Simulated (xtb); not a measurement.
BH2F, SMILES BF. All values are semi-empirical tight-binding results from xtb (GFN2-xTB unless named), good for trends rather than for accurate numbers. The structure is a stationary point at GFN2-xTB.

Optimised geometry:

```xyz
4

B      0.0000     0.0000     0.6670
H      0.0000    -1.0407     1.2052
H      0.0000     1.0407     1.2052
F      0.0000     0.0000    -0.6384
```

Computed properties:
| Item | Value |
|---|---|
| point group as xtb finds it | C2v |
| orbital gap | 4.85 eV |
| dipole moment | 0.82 D |
| zero-point energy | 13.6 kcal/mol |
| G − E(el) at 298.15 K (modified RRHO) | 0.2 kcal/mol |
| static polarisability (D4 model) | 17.6 bohr³ |
| solvation energy, GFN2-xTB/ALPB(water) | -0.7 kcal/mol |
| solvation energy, GFN2-xTB/ALPB(chcl3) | -1.5 kcal/mol |

Computed IR lines (harmonic; lines under 4 % of the strongest left out, lines within 3 cm⁻¹ merged):
ν (cm⁻¹): 865 (s), 950 (m), 1310 (vs), 2620 (m), 2668 (s) (against the strongest line: vs over 80 %, s over 45 %, m over 15 %, w over 4 %, vw less)

Computed atomic charges and the Wiberg bond orders between heavy atoms:
charges (e) B1 0.37, H2 -0.07, H3 -0.07, F4 -0.23. Bond orders B1–F4 1.19.
